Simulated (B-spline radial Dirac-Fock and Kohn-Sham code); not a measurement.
**Neutral meitnerium: differential elastic cross section for electrons at 77.5 eV**

Method: relativistic (Dirac) partial waves in the static field of the Dirac-Fock atom with Furness-McCarthy exchange, without polarisation or absorption potentials. Computed with a radial B-spline solver. Below a few hundred eV the neglected polarisation potential matters, most of all at small angles.

```csv
θ (°),dσ/dΩ (a₀²/sr),Sherman function
0,109,0.000
0.5,109,0.001
1,109,0.001
2,108,0.002
4,104,0.005
8,91.1,0.010
12,72.8,0.018
16,53.5,0.028
24,23.1,0.069
32,7.94,0.158
45,2.27,0.154
60,1.26,-0.223
75,0.308,-0.910
90,0.663,-0.208
105,0.467,-0.261
120,0.231,-0.594
135,0.194,-0.372
150,0.0614,0.351
165,1.34,0.036
180,2.54,0.000
```

Q: What integrated cross sections go with this distribution?

A: The total elastic cross section is 45.7 a₀², the first transport cross section 8.32 a₀² and the second, weighted with (3/2) sin²θ, 13.6 a₀². The mean deflection is ⟨1 − cos θ⟩ = 0.182, and 5.7 % of the collisions scatter beyond 90°.

On this grid of angles the cross section has minima near 75°, 150°, from interference among the few low partial waves with large phase shifts.

Phase shifts modulo π (rad) for κ = −1 to −5: 1.279, 1.527, -1.516, 0.953, 0.967.
